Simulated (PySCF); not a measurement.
A PySCF script (with the pyscf-properties extension) for the NMR shieldings of `CC1(C)[NH][GeH2][SiH2]1`, C3H11GeNSi, on a GFN2-xTB geometry:

```python
import basis_set_exchange as bse
import numpy as np
from pyscf import gto, dft
from pyscf.prop import nmr

atoms = """
C    -1.323742    0.002418    1.082904
C    -0.318543    0.200869   -0.051793
C    -0.869185    1.215514   -1.050860
N     0.985152    0.638543    0.455386
Ge    2.156602   -0.747952    0.329037
Si    0.251248   -1.479913   -0.830013
H    -1.505986    0.946289    1.597895
H    -2.271837   -0.370304    0.699958
H    -0.933994   -0.709710    1.809473
H    -1.798930    0.857890   -1.488477
H    -1.062316    2.168899   -0.558122
H    -0.148007    1.386136   -1.847366
H     0.969768    1.471736    1.023318
H     3.460625   -0.198884   -0.245705
H     2.611397   -1.259066    1.705078
H    -0.499694   -2.641438   -0.346512
H     0.290442   -1.468998   -2.294111
"""
names = dict.fromkeys(["C", "N", "Ge", "Si", "H"], "pcSseg-1")
basis = {el: gto.basis.parse(bse.get_basis(n, elements=[el], fmt="nwchem")) for el, n in names.items()}
mol = gto.M(atom=atoms, basis=basis, charge=0, verbose=0)
mf = dft.RKS(mol, xc="PBE0")
mf.grids.level = 2
mf.grids.alignment = dft.numint.BLKSIZE   # the property module wants whole blocks of grid points
mf.conv_tol = 1e-9
mf.kernel()

calc = nmr.RKS(mf)   # GIAO
C = mf.mo_coeff
Co = C[:, mf.mo_occ > 0]
resp = mf.gen_response(singlet=True, hermi=2)
def vind(x):   # induced exchange potential for any number of trial vectors
    d = np.einsum("pi,xij,qj->xpq", C, 2 * x.reshape(-1, C.shape[1], Co.shape[1]), Co, optimize=True)
    return np.einsum("xpq,pi,qj->xij", resp(d - d.transpose(0, 2, 1)), C, Co, optimize=True).ravel()
mo1, _ = nmr.rhf.solve_mo1(calc, with_cphf=vind)
sigma = calc.kernel(mo1)
for i, s in enumerate(sigma):   # ppm
    w = np.linalg.eigvalsh((s + s.T) / 2)
    print("%2d %-2s iso %8.1f  s11 %8.1f  s22 %8.1f  s33 %8.1f" % (i, mol.atom_pure_symbol(i), w.mean(), *w))
```

Q: Give the expected output.

A: 
```
 0 C  iso    150.9  s11    132.8  s22    139.4  s33    180.5
 1 C  iso    126.5  s11    100.3  s22    119.0  s33    160.1
 2 C  iso    150.6  s11    133.7  s22    136.3  s33    181.8
 3 N  iso    212.4  s11    153.6  s22    197.6  s33    285.9
 4 Ge iso   1462.1  s11   1330.5  s22   1412.7  s33   1642.9
 5 Si iso    376.1  s11    337.5  s22    341.6  s33    449.1
 6 H  iso     30.6  s11     27.8  s22     28.3  s33     35.8
 7 H  iso     30.4  s11     26.7  s22     27.5  s33     37.0
 8 H  iso     29.9  s11     26.1  s22     29.3  s33     34.2
 9 H  iso     30.5  s11     26.8  s22     27.7  s33     37.0
10 H  iso     30.6  s11     27.6  s22     28.3  s33     35.9
11 H  iso     29.9  s11     26.1  s22     28.9  s33     34.7
12 H  iso     32.2  s11     23.4  s22     30.5  s33     42.7
13 H  iso     26.1  s11     19.2  s22     21.8  s33     37.5
14 H  iso     25.9  s11     19.1  s22     21.6  s33     37.0
15 H  iso     27.2  s11     24.0  s22     25.2  s33     32.3
16 H  iso     27.1  s11     24.0  s22     25.3  s33     31.9
```

These numbers come from an equivalent density-fitted implementation of the same equations, which agrees with the script to about 0.01 ppm for H and up to a few tenths of a ppm for heavy atoms, so last digits may differ.

Relativistic effects, spin–orbit coupling among them, are left out; they matter for Ge and for the light atoms bonded to it.

Size and cost of the density-fitted run: 188 basis functions, 61 s wall time on 1 thread of an Arm Neoverse N1, shared host; peak memory 0.98 GiB.
